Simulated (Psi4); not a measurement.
Here is a job for Psi4.
```
memory 2 GB

molecule mol {
0 2
  C     0.081337    1.122037   -0.125507
  S    -0.072916   -0.562038    0.133098
  H     0.801812   -0.957823   -0.794812
  H    -0.532767    1.739243    0.497872
  H     0.409589    1.478970   -1.079581
}

set basis def2-qzvpp
set reference uhf
set freeze_core true

energy('mp2')
print_variables()
```

Question: Estimate the total energy that MP2/def2-QZVPP in Psi4 returns for this input.

Answer: -437.4927 Eh

Question: What nuclear repulsion energy does MP2/def2-QZVPP give?

Answer: 51.0672 Eh

Question: What is the computed number of basis functions (MP2/def2-QZVPP)?

Answer: 217

These values belong to the state on which the SCF converged, which isn't shown to be the lowest.
